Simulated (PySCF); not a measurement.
PySCF was given this input:
```python
from pyscf import gto, scf, dft

mol = gto.Mole()
mol.atom = '''
    Si   -1.035500   -0.132700    0.444300
    As    1.288800    0.124100    0.736500
    H    -1.684400    1.105500   -0.020800
    H    -1.429500   -1.150500   -0.549200
    H     1.526700   -1.019600   -0.199000
    H     1.333900    1.073300   -0.411700
'''
mol.basis = '6-31g**'
mol.charge = 0
mol.spin = 1
mol.verbose = 4
mol.build()

mf = dft.UKS(mol)
mf.xc = 'b3lyp'
mf.kernel()
mf.analyze()
```

Problem. What <S^2> does B3LYP/6-31G** (PySCF) give?

Solution. 0.752

Problem. Estimate the HOMO energy that B3LYP/6-31G** returns for this input.

Solution. -5.79 eV

Problem. Predict the dipole moment from B3LYP/6-31G**.

Solution. 0.53 D

Problem. Predict the nuclear repulsion energy from B3LYP/6-31G**.

Solution. 154.3690 Eh

Problem. Estimate the total energy that B3LYP/6-31G** returns for this input.

Solution. -2527.4727 Eh

Problem. Give the number of basis functions at the level B3LYP/6-31G**.

Solution. 70

These values belong to the state on which the SCF converged, which isn't shown to be the lowest.
